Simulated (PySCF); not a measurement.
**EPR parameters of C7H7O**

Species: C₇H₇O (doublet state).
Structure used (GFN2-xTB), in Å, numbered top down from 1:
```
atom  x, y, z in Å
C1     3.0962   -0.4004    1.4376
C2     1.9654   -1.2292    1.2160
O3     1.8999   -2.4131    1.5578
C4     0.8738   -0.5700    0.5471
C5    -0.0744   -0.0682   -0.0111
C6    -1.1755    0.5275   -0.6647
C7    -1.1275    1.8062   -1.0466
C8    -2.3588   -0.3643   -0.8856
H9     3.9617   -0.8069    1.9316
H10    3.1053    0.6271    1.1218
H11   -0.2582    2.4166   -0.8708
H12   -1.9594    2.2729   -1.5462
H13   -2.7286   -0.7362    0.0693
H14   -3.1557    0.1729   -1.3935
H15   -2.0686   -1.2268   -1.4847
```

The hyperfine couplings belong to this conformer and change with its torsions.

As a line formula: `[CH2]C(=O)C#CC(=C)C` [radical].

Method used: PySCF, UKS B3LYP, pcH-1 on C H O, non-relativistic, mean-field spin-orbit, GIAO. Geometry: GFN2-xTB, one conformer, isolated molecule. A GFN2-xTB geometry isn't a minimum of the functional, and hyperfine couplings can be far from their values at a DFT geometry. Stability of the SCF solution: not tested.

```
g1, g2, g3                      : 2.00212, 2.00425, 2.00859
g_iso                           : 2.00499
Form of g                       : rhombic: the two nearest values differ by 33 % of g3 − g1
⟨S²⟩                            : 0.7658 (exact 0.7500)
HOMO–LUMO gap, α and β orbitals : 5.09, 3.09 eV
Basis functions                 : 270
```

Isotropic coupling and dipolar principal values T1 to T3, in MHz; ρ(0) is the spin density at the nucleus:

```json
{"atom": "C1", "isotope": "13C", "a_iso": "68.0", "T1": "-66.3", "T2": "-65.6", "T3": "131.8", "Mulliken spin population": "0.88", "ρ(0) (bohr⁻³)": "0.0605"}
{"atom": "C2", "isotope": "13C", "a_iso": "-43.0", "T1": "-16.3", "T2": "4.7", "T3": "11.5", "Mulliken spin population": "-0.13", "ρ(0) (bohr⁻³)": "-0.0382"}
{"atom": "O3", "isotope": "17O", "a_iso": "-19.5", "T1": "-95.1", "T2": "47.1", "T3": "48.0", "Mulliken spin population": "0.31", "ρ(0) (bohr⁻³)": "0.0322"}
{"atom": "C4", "isotope": "13C", "a_iso": "-1.0", "T1": "-1.4", "T2": "0.4", "T3": "1.1", "Mulliken spin population": "0.01", "ρ(0) (bohr⁻³)": "-0.0009"}
{"atom": "C5", "isotope": "13C", "a_iso": "-0.7", "T1": "-1.4", "T2": "0.5", "T3": "0.8", "Mulliken spin population": "0.00", "ρ(0) (bohr⁻³)": "-0.0006"}
{"atom": "C6", "isotope": "13C", "a_iso": "-0.5", "T1": "-0.4", "T2": "0.0", "T3": "0.4", "Mulliken spin population": "0.00", "ρ(0) (bohr⁻³)": "-0.0004"}
{"atom": "C7", "isotope": "13C", "a_iso": "0.5", "T1": "-0.9", "T2": "-0.5", "T3": "1.4", "Mulliken spin population": "0.01", "ρ(0) (bohr⁻³)": "0.0005"}
{"atom": "C8", "isotope": "13C", "a_iso": "-0.1", "T1": "-0.1", "T2": "-0.1", "T3": "0.2", "Mulliken spin population": "0.00", "ρ(0) (bohr⁻³)": "-0.0001"}
{"atom": "H9", "isotope": "1H", "a_iso": "-52.0", "T1": "-29.9", "T2": "-2.2", "T3": "32.2", "Mulliken spin population": "-0.04", "ρ(0) (bohr⁻³)": "-0.0116"}
{"atom": "H10", "isotope": "1H", "a_iso": "-53.2", "T1": "-31.8", "T2": "-1.7", "T3": "33.5", "Mulliken spin population": "-0.04", "ρ(0) (bohr⁻³)": "-0.0119"}
{"atom": "H11", "isotope": "1H", "a_iso": "-0.6", "T1": "-0.6", "T2": "-0.2", "T3": "0.8", "Mulliken spin population": "0.00", "ρ(0) (bohr⁻³)": "-0.0001"}
{"atom": "H12", "isotope": "1H", "a_iso": "-0.7", "T1": "-0.6", "T2": "-0.3", "T3": "0.9", "Mulliken spin population": "0.00", "ρ(0) (bohr⁻³)": "-0.0001"}
{"atom": "H13", "isotope": "1H", "a_iso": "-0.3", "T1": "-0.4", "T2": "-0.3", "T3": "0.8", "Mulliken spin population": "0.00", "ρ(0) (bohr⁻³)": "-0.0001"}
{"atom": "H14", "isotope": "1H", "a_iso": "-0.1", "T1": "-0.3", "T2": "-0.2", "T3": "0.5", "Mulliken spin population": "0.00", "ρ(0) (bohr⁻³)": "0.0000"}
{"atom": "H15", "isotope": "1H", "a_iso": "-0.3", "T1": "-0.4", "T2": "-0.3", "T3": "0.8", "Mulliken spin population": "0.00", "ρ(0) (bohr⁻³)": "-0.0001"}
```

The largest Mulliken spin populations are on C1 (+0.88), O3 (+0.31) and C2 (-0.13). The positive populations add up to 1.20 and the negative ones to -0.20, together 2S = 1. The angles at C1 add up to 360.0°, so it is planar; its axial dipolar tensor and the negative couplings of its protons fit spin in a p orbital normal to that plane.

Axes: g3 points within 9° of the C2–O3 bond.

Under fast tumbling the dipolar parts average out, and these isotropic splittings remain: 1 × 1H (H10, I = 1/2, 2 lines) with 1.90 mT and 1 × 1H (H9, I = 1/2, 2 lines) with 1.85 mT.

H9 and H10 aren't averaged: C1 is flat or nearly so (angle sum 360°), and its turn about the short C1–C2 bond (1.42 Å) is taken as slow.

The 17O coupling of O3 (-19.5 MHz) shows only in satellite lines or after enrichment, since that isotope makes up about 0.038 % of natural oxygen.

The 13C coupling of C1 (68.0 MHz) shows only in satellite lines or after enrichment, since that isotope makes up about 1.07 % of natural carbon.

Timing: the PySCF run behind this (15 atoms in its input) needed 64 s of wall time on one thread of Arm Neoverse V1, with a peak memory of 0.97 GiB. The host was shared, so the time is rough.
